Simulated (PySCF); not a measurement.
## 17O chemical shifts

[PySCF 2.14.0 with density-fitted response routines: NMR shieldings at PBE0/pcSseg-1/GIAO; GFN2-xTB structure; in vacuum; equivalent nuclei averaged; non-relativistic; single conformer]

Shieldings were converted by a linear fit to measured shifts: 17O: δ = 266.70 − 0.911σ (rms 10.7 ppm, 155 shifts, 12.2 ppm with the 3 outliers that the fit left out vs liquid water, solution or neat liquid). A few per cent of atoms miss by over 2 rms, more outside the fitted compound classes.

Problem. Give the 17O shifts of `CCN[SiH2][C@@H](C)O[SiH3]`, `C=CCc1ncc(CO)s1`, `COC(=O)c1ocpc1C(C)=O`, `[SiH3]O[SiH]1C=CC=C1`, `C=CC[P@@](=O)(O)C(F)=C(F)F`, `Cl[C@H]1CC[SiH2]O[SiH2]1`, `COCP(C)(C)=S`.

Solution. 
```
                                                                    compound                                  environment  δ (ppm)
                                                   CCN[SiH2][C@@H](C)O[SiH3]                       oxygen bonded to C, Si    -21.0
                                                             C=CCc1ncc(CO)s1                               alcohol oxygen     21.8
[CH3:1][O:2][C:3](=[O:4])[c:5]1[o:6][cH:7][p:8][c:9]1[C:10]([CH3:11])=[O:12]                           O12: ketone oxygen    564.7
[CH3:1][O:2][C:3](=[O:4])[c:5]1[o:6][cH:7][p:8][c:9]1[C:10]([CH3:11])=[O:12]                    O4: ester carbonyl oxygen    368.8
[CH3:1][O:2][C:3](=[O:4])[c:5]1[o:6][cH:7][p:8][c:9]1[C:10]([CH3:11])=[O:12]                     O6: aromatic ring oxygen    289.6
[CH3:1][O:2][C:3](=[O:4])[c:5]1[o:6][cH:7][p:8][c:9]1[C:10]([CH3:11])=[O:12]                      O2: ester alkoxy oxygen    143.3
                                                        [SiH3]O[SiH]1C=CC=C1                        oxygen bonded to 2 Si    -35.9
[CH2:1]=[CH:2][CH2:3][P@@:4](=[O:5])([OH:6])[C:7]([F:8])=[C:9]([F:10])[F:11]                               O5: P=O oxygen    104.8
[CH2:1]=[CH:2][CH2:3][P@@:4](=[O:5])([OH:6])[C:7]([F:8])=[C:9]([F:10])[F:11]                    O6: oxygen bonded to P, H     63.6
                                                    Cl[C@H]1CC[SiH2]O[SiH2]1  oxygen bonded to 2 Si, in a 6-membered ring    -13.4
                                                                COCP(C)(C)=S                                 ether oxygen    -22.3
```

Timing: 7 timed runs behind this (PBE0/pcSseg-1 NMR shielding; inputs of 15 to 23 atoms) took 29 s to 3.8 min of wall time each (median 47 s), on one thread of various Arm Neoverse and Intel Xeon processors (where recorded). Some hosts were shared with other jobs, which can slow a run.
